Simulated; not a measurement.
The numbers below are computed, except where a source is named.
The francium ion Fr4+, configuration [Xe] 4f14 5d10 6s1 6p3 7p1 (not the ground configuration). Level of theory: Dirac Kohn-Sham, PBEsol, spin-unpolarised, spherical densities, finite nucleus; open shells fill j = l - 1/2 first; Fermi nuclear charge, rms radius 5.6951 fm (a radial shooting solver on a logarithmic mesh with Libxc functionals).

Spin-orbit splittings of the eigenvalues, e(l+1/2) - e(l-1/2), with zeta = 2 splitting/(2l+1) and mean radii in bohr:

shell  occ.  splitting (eV)  zeta (eV)  <r> j=l-1/2  <r> j=l+1/2
2p        6            2907       1938      0.05012      0.05967
3p        6           659.6      439.7       0.1506       0.1679
3d       10           137.5      55.01       0.1453       0.1505
4p        6           167.0      111.3       0.3496       0.3850
4d       10           31.08      12.43       0.3850       0.3960
4f       14           7.626      2.179       0.3943       0.4000
5p        6           36.02      24.01       0.7879       0.8696
5d       10           5.080      2.032        1.006        1.036
6p        3           6.420      4.280        1.837        2.017
7p        1           1.758      1.172        3.749        4.001

Time and hardware: the run behind this took 0.23 s of wall time on one thread (processor not recorded).
